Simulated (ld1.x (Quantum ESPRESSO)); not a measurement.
# Pseudopotential generation for Cu: ultrasoft, Wu–Cohen, scalar-relativistic.

Cu, ultrasoft, made with ld1.x (Quantum ESPRESSO) 7.5 (Wu–Cohen, scalar-relativistic). Core [Ar], reference 3d10 4s1 4p0. Waves: 4s (bound): rcut 2.30, rcutus 2.70 bohr; 4s channel at 4.1 Ry: rcut 2.30, rcutus 2.70 bohr; 4p (bound, empty): rcut 3.20, rcutus 4.35 bohr; 4p channel at 3 Ry: rcut 3.20, rcutus 4.35 bohr; 3d (bound): rcut 0.70, rcutus 0.80 bohr; 3d channel at -0.05 Ry: rcut 0.70, rcutus 0.80 bohr. Local part: all-electron potential smoothed inside 3.30 bohr (lloc = -1). Core correction: Bessel-smoothed model core inside 0.70 bohr. Augmentation charge: PSQ, radius 0.55 bohr.

All-electron outer shells of the reference configuration (Wu–Cohen, scalar-relativistic, ld1.x):

```json
{"shell": "3s", "level (eV)": "-114.47", "outermost node (bohr)": "0.29", "outermost maximum (bohr)": "0.61"}
{"shell": "3p", "level (eV)": "-72.05", "outermost node (bohr)": "0.26", "outermost maximum (bohr)": "0.62"}
{"shell": "3d", "level (eV)": "-5.06", "outermost node (bohr)": "–", "outermost maximum (bohr)": "0.60"}
{"shell": "4s", "level (eV)": "-4.61", "outermost node (bohr)": "0.89", "outermost maximum (bohr)": "2.27"}
{"shell": "4p", "level (eV)": "-0.61", "outermost node (bohr)": "0.97", "outermost maximum (bohr)": "3.52"}
```

Q: Does this generation succeed?

A: No. ld1.x (Quantum ESPRESSO) 7.5 stopped with "chargeps: negative rho": the spherical valence density built from the smooth waves and the augmentation charge turned negative at some radius.

Time and hardware: the run behind this lasted 0.67 s of wall time on one thread (processor not recorded).
